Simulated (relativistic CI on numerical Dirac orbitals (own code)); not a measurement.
Computed by Dirac-Coulomb-Breit CI, orbitals from a KLI potential per configuration, QED by a radiative potential, unscaled Slater integrals (own radial code, finite nucleus).

The strongest absorption lines from the ground level of an ion, among the configurations computed and to levels below about 34500 eV (vacuum wavelength in nm, gf): 0.04302 (0.04), 0.04304 (0.091), 0.04305 (0.059), 0.04306 (0.029), 0.05351 (0.17), 0.05436 (0.93), 0.05763 (0.29), 0.20281 (0.46).

Question: Which ion is it?
A. Th⁸⁴⁺
B. Sg¹⁰⁰⁺
C. Cf⁹²⁺
D. Cf⁹⁰⁺

Answer: C. Cf⁹²⁺ has 6 electrons and the ground level 2s²2p² ³P0; the strongest line goes to 2s²2p3d ³D°1. The pattern of lines fixes the number of electrons, and along that sequence the line energies rise steadily with the charge (about as its square where n changes within one kind of shell, about linearly where n is kept but much faster in heavy ions where fine structure, which grows about as Z⁴, sets the gap, and irregularly where shells cross), which fixes Z. Configurations outside the model, such as inner-shell arrays, can give stronger lines. At this charge energies of transitions that change n are usually good to better than 1 %, and those within a shell (Δn = 0) to a few per cent.

LS names give the leading component of a level, which can be under half, so a name can repeat, a term be missing and a line seem to break the LS rules.

Run time: the calculation behind this needed 0.73 s of wall time on one thread (processor not recorded).
